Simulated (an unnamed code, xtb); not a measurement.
One start, two levels: Be2Br4, start arrangement: two intended bridges, folded.

```xyz
6

Be    -0.0901    -1.0790    -0.8142
Be     0.7109     0.6189     0.9730
Br    -0.7576    -2.4939    -2.3035
Br     1.3784     2.0339     2.4623
Br     0.2081     1.1969    -1.2304
Br    -1.4496    -0.2768     0.9127
```
Charge 0, spin multiplicity 1.

With GFN2-xTB as run in xtb the first stationary point (very flat minimum (lowest mode 18 cm⁻¹; its symmetry is not resolved)) lies 42.1 kcal/mol below the start; the network of the start is kept, and the end is planar, 6 bonds (2 Be with 3 neighbours, 2 Br with 1 neighbour, 2 Br with 2 neighbours); point group D2h.

Task: What does B3LYP (VWN5)-D3(BJ)/def2-TZVP, restricted (unnamed code) give from the same start?

Result: The same connectivity: the first stationary point (minimum) lies 53.7 kcal/mol below the start; the network of the start is kept, and the end is planar, 6 bonds (2 Be with 3 neighbours, 2 Br with 1 neighbour, 2 Br with 2 neighbours); point group D2h.
Distances (Å): Be1–Br3 1.986, Be1–Br5 2.165, Be1–Br6 2.165, Be2–Br4 1.986, Be2–Br5 2.165, Be2–Br6 2.165; angles (°): Br3–Be1–Br5 128.9, Br3–Be1–Br6 128.9, Br5–Be1–Br6 102.1, Br4–Be2–Br5 128.9, Br4–Be2–Br6 128.9, Br5–Be2–Br6 102.1, Be1–Br5–Be2 77.9, Be1–Br6–Be2 77.9.  Bonds are judged by distance (1.2 times the sum of covalent radii, 1.32 for bridging hydrogen, 1.5 where pieces are held stiffly; atoms across a flat four-ring of two O, N, S or halogen bridges, and doubly bridged s-block atoms, are not joined).
